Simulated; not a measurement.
C2H6AlFO, SMILES `C[O][Al]([CH3])[F]`. Charge 0, multiplicity 1.

```xyz
11

C    -1.1042    1.7833    0.8429
O    -0.3447    0.6233    0.6612
Al    0.1446   -0.3184   -0.6379
C     1.2291   -1.8948   -0.3885
F    -0.3314    0.1441   -2.1529
H    -1.9623    1.5721    1.4893
H    -0.4991    2.5551    1.3296
H    -1.4807    2.1902   -0.1026
H     0.7119   -2.7858   -0.7553
H     2.1644   -1.8189   -0.9498
H     1.4725   -2.0501    0.6641
```

Problem. Give the diagnostics of a CCSD(T)/def2-TZVPP run (frozen core, the Gaussian-basis code of the program). (An estimate is asked.)

Solution. The calculation gave: T1 = 0.0118, largest single amplitude 0.022, largest double 0.030, (T) share of the correlation energy 3.3 %, 9 CCSD cycles. The RHF solution is stable towards an unrestricted one. T1 lies under the customary mark of 0.02 for closed shells.
